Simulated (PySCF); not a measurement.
Members of one series of related molecules.

All values: PBE0/pcSseg-1 (PySCF) at GFN2-xTB geometries, gas phase, one conformer each.

Question: Rank by HOMO energy, lowest first.
A. `C=C(C)S[SiH2]NC`
B. `CN[SiH2]S[C@H](C)[SiH3]`
C. `CN[SiH2]S[SiH](C)C`

Answer: C (-6.83 eV), B (-6.65 eV), A (-6.35 eV).

Question: Rank by the lowest IAO charge on any atom, lowest value first.
A. `CCS[SiH2]NC`
B. `CN[Si@@H](N)SC(C)C`
C. `CN[SiH2]S[SiH](C)C`

Answer: B (-0.851 e), C (-0.724 e), A (-0.677 e).

Question: Rank by the highest IAO charge on any atom, highest value first.
A. `N(C)[Si@H]1S[C@@H](C)C1`
B. `CN[SiH2]SCC(C)C`
C. `CN[SiH2]S[C@H](C)[SiH3]`
D. `S([SiH2]NC)[SiH](C)C`
E. `CN[Si@@H](N)SC(C)C`

Answer: E (+1.043 e), A (+0.969 e), D (+0.858 e), C (+0.842 e), B (+0.823 e).

All values together:

| SMILES | change | formula | μ (D) | HOMO (eV) | LUMO (eV) | lowest IAO charge (e) | highest IAO charge (e) | lowest Hirshfeld charge (e) | highest Hirshfeld charge (e) |
| --- | --- | --- | --- | --- | --- | --- | --- | --- | --- |
| CN[SiH2]SC(C)C | parent | C4H13NSSi | 1.09 | -6.59 | 0.19 | -0.676 (N) | +0.826 (Si) | -0.247 (N) | +0.330 (Si) |
| CN[Si@@H]1C[C@H](C)S1 | ring closed by a new C-Si bond | C4H11NSSi | 2.45 | -6.55 | 0.28 | -0.679 (N) | +0.969 (Si) | -0.246 (N) | +0.371 (Si) |
| CN[SiH2]S[C@H](C)[SiH3] | C replaced by Si | C3H13NSSi2 | 1.62 | -6.65 | -0.10 | -0.678 (N) | +0.842 (Si) | -0.246 (N) | +0.334 (Si) |
| CN[Si@@H](N)SC(C)C | H on Si replaced by NH2 | C4H14N2SSi | 2.55 | -6.59 | 0.63 | -0.851 (N) | +1.043 (Si) | -0.305 (N) | +0.382 (Si) |
| CCS[SiH2]NC | terminal C group replaced by H | C3H11NSSi | 1.32 | -6.63 | 0.12 | -0.677 (N) | +0.838 (Si) | -0.246 (N) | +0.333 (Si) |
| CN[SiH2]S[C@@H](C)CS | H on C replaced by SH | C4H13NS2Si | 2.75 | -6.69 | -0.07 | -0.679 (N) | +0.846 (Si) | -0.245 (N) | +0.338 (Si) |
| CN[SiH2]S[SiH](C)C | C replaced by Si | C3H13NSSi2 | 1.30 | -6.83 | 0.42 | -0.724 (C) | +0.858 (Si) | -0.241 (N) | +0.359 (Si) |
| CCN[SiH2]SC(C)C | H on C replaced by CH3 | C5H15NSSi | 1.24 | -6.61 | 0.15 | -0.675 (N) | +0.830 (Si) | -0.242 (N) | +0.330 (Si) |
| CN[SiH2]SCC(C)C | CH2 inserted into a S-C bond | C5H15NSSi | 2.13 | -6.66 | 0.57 | -0.687 (N) | +0.823 (Si) | -0.246 (N) | +0.335 (Si) |
| C=C(C)S[SiH2]NC | C-C bond made double | C4H11NSSi | 1.95 | -6.35 | 0.18 | -0.685 (N) | +0.818 (Si) | -0.240 (N) | +0.345 (Si) |

Conformers: `[CH3:1][NH:2][SiH2:3][S:4][CH:5]([CH3:6])[CH3:7]` with C1–N2–Si3–S4 174°, N2–Si3–S4–C5 173°, Si3–S4–C5–C6 62°; `[CH3:1][NH:2][Si@@H:3]1[CH2:4][C@H:5]([CH3:6])[S:7]1` with C1–N2–Si3–C4 -95°, N2–Si3–C4–C5 -117°, Si3–C4–C5–C6 130°, C4–C5–S7–Si3 -8°, N2–Si3–S7–C5 122°; `[CH3:1][NH:2][SiH2:3][S:4][C@H:5]([CH3:6])[SiH3:7]` with C1–N2–Si3–S4 -178°, N2–Si3–S4–C5 -177°, Si3–S4–C5–C6 -95°; `[CH3:1][NH:2][Si@@H:3]([NH2:4])[S:5][CH:6]([CH3:7])[CH3:8]` with C1–N2–Si3–N4 67°, N2–Si3–N4–H 175° and -50°, N2–Si3–S5–C6 -68°, Si3–S5–C6–C7 56°; `[CH3:1][CH2:2][S:3][SiH2:4][NH:5][CH3:6]` with C1–C2–S3–Si4 -84°, C2–S3–Si4–N5 -173°, S3–Si4–N5–C6 -176°; `[CH3:1][NH:2][SiH2:3][S:4][C@@H:5]([CH3:6])[CH2:7][SH:8]` with C1–N2–Si3–S4 176°, N2–Si3–S4–C5 180°, Si3–S4–C5–C6 94°, S4–C5–C7–S8 70°, C5–C7–S8–H -60°; `[CH3:1][NH:2][SiH2:3][S:4][SiH:5]([CH3:6])[CH3:7]` with C1–N2–Si3–S4 -61°, N2–Si3–S4–Si5 -165°, Si3–S4–Si5–C6 71°; `[CH3:1][CH2:2][NH:3][SiH2:4][S:5][CH:6]([CH3:7])[CH3:8]` with C1–C2–N3–Si4 -86°, C2–N3–Si4–S5 175°, N3–Si4–S5–C6 176°, Si4–S5–C6–C7 154°; `[CH3:1][NH:2][SiH2:3][S:4][CH2:5][CH:6]([CH3:7])[CH3:8]` with C1–N2–Si3–S4 180°, N2–Si3–S4–C5 66°, Si3–S4–C5–C6 -177°, S4–C5–C6–C7 -61°; `[CH2:1]=[C:2]([CH3:3])[S:4][SiH2:5][NH:6][CH3:7]` with C1–C2–S4–Si5 0°, C2–S4–Si5–N6 -63°, S4–Si5–N6–C7 -178°.

Give the shifts from the parent, `CN[SiH2]SC(C)C`.

```csv
SMILES,change in μ (D),change in HOMO (eV),change in LUMO (eV)
CN[Si@@H]1C[C@H](C)S1,+1.36,+0.04,+0.09
CN[SiH2]S[C@H](C)[SiH3],+0.53,-0.06,-0.29
CN[Si@@H](N)SC(C)C,+1.46,0.00,+0.44
CCS[SiH2]NC,+0.23,-0.04,-0.07
CN[SiH2]S[C@@H](C)CS,+1.66,-0.10,-0.26
CN[SiH2]S[SiH](C)C,+0.21,-0.24,+0.23
CCN[SiH2]SC(C)C,+0.15,-0.02,-0.04
CN[SiH2]SCC(C)C,+1.04,-0.07,+0.38
C=C(C)S[SiH2]NC,+0.86,+0.24,-0.01
```

Timing: 10 timed runs behind this (PBE0/pcSseg-1 NMR shielding; inputs of 17 to 23 atoms) took 34 to 82 s of wall time each (median 65 s), on one thread of various Arm Neoverse and Intel Xeon processors. The hosts were shared, so the times are rough.
